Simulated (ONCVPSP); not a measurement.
# PBEsol ONCV dataset for barium (Ba), scalar-relativistic all-electron reference.

| Quantity | Value |
| --- | --- |
| Element | barium |
| Generator | ONCVPSP 4.0.1 |
| Type | optimised norm-conserving Vanderbilt (ONCV) |
| Functional | PBEsol |
| Relativity | scalar-relativistic |
| Frozen core | [Xe] |
| Valence charge | 2 |
| Reference configuration | 6s2 |
| Partial waves | 6s: rc 3.25 bohr, ncon 4, nbas 7, qcut 2.5 1/bohr, 2 projectors, debl 0.8 Ha; p scattering state at 0.3 Ha: rc 2.85 bohr, ncon 4, nbas 9, qcut 3 1/bohr, 1 projector; d scattering state at 0.03 Ha: rc 2.70 bohr, ncon 3, nbas 8, qcut 3.5 1/bohr, 2 projectors, debl 0.8 Ha |
| Local potential | polynomial inside 2.65 bohr (lpopt 5, dvloc0 2 Ha) |
| Core correction | Teter function, fcfact 2.75, rcfact 1.65 |

All-electron outer shells of the reference configuration (PBEsol, scalar-relativistic, ld1.x):

```csv
shell,level (eV),outermost node (bohr),outermost maximum (bohr)
6s,-3.25,1.97,4.16
```

Question: Does this generation succeed?

Answer: No. ONCVPSP 4.0.1 stopped with "optimize: ERROR ps0norm > uunorm, code will stop": the continuity conditions at rc already need more norm inside rc than the all-electron wave has, so norm conservation cannot be met. It happened in the s channel.

Cost: the ONCVPSP run behind this lasted 0.53 s of wall time on one thread (processor not recorded).
